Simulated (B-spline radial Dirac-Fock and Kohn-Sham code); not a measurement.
# Pu: non-radiative channels of the 3d3/2 vacancy

System: neutral plutonium, configuration [Rn] 5f5 7s2 7p1 (an excited configuration).

Input file task.json (cfg lists n, l and occupation; rrms is the nuclear radius in fm):

```json
{"items": [{
  "Z": 94,
  "q": 0,
  "cfg": [[1, 0, 2], [2, 0, 2], [2, 1, 6], [3, 0, 2], [3, 1, 6], [3, 2, 10], [4, 0, 2], [4, 1, 6], [4, 2, 10], [4, 3, 14], [5, 0, 2], [5, 1, 6], [5, 2, 10], [5, 3, 5], [6, 0, 2], [6, 1, 6], [7, 0, 2], [7, 1, 1]],
  "A": 244,
  "rrms": 5.8948,
  "do": ["binding", "quiet", "decay"],
  "holes": ["K", "L1", "L2", "L3", "M1", "M2", "M3", "M4", "M5", "N1", "N2", "N3", "N4", "N5", "N6", "N7"]
}]}
```

Run with: `python xray_run.py task.json out`

The computed values come from a radial finite-basis atomic code: independent-particle rates on relativistic LDA orbitals of the hole state (multipoles up to L = 3, Coulomb Auger matrix elements, transition energies from Dirac-Fock). Kinetic energies are configuration averages from the vacuum level; the two-hole energies are estimated from single-hole states.

| transition | kinetic energy (eV) | width (meV) | share (%) |
| --- | --- | --- | --- |
| M4-M5O4 | 47.16 | 191 | 5.0 |
| M4-N1N4 | 1507.5 | 108 | 2.8 |
| M4-N3N4 | 1944.4 | 184 | 4.9 |
| M4-N4N4 | 2221.7 | 173 | 4.6 |
| M4-N4N5 | 2269.1 | 338 | 8.9 |
| M4-N4N6 | 2638.8 | 216 | 5.7 |
| M4-N4N7 | 2647.6 | 253 | 6.7 |
| M4-N5N6 | 2683.7 | 258 | 6.8 |
| M4-N6N6 | 3050.3 | 255 | 6.7 |
| M4-N6N7 | 3061.5 | 730 | 19.3 |

The listed channels hold 71 % of the non-radiative rate. Summed by principal shells, of 3.79 eV in all: MNN 75.5 %, MNO 14.8 %, MMO 7.8 %, MOO 0.8 %, MNP 0.7 %, MMP 0.3 %.
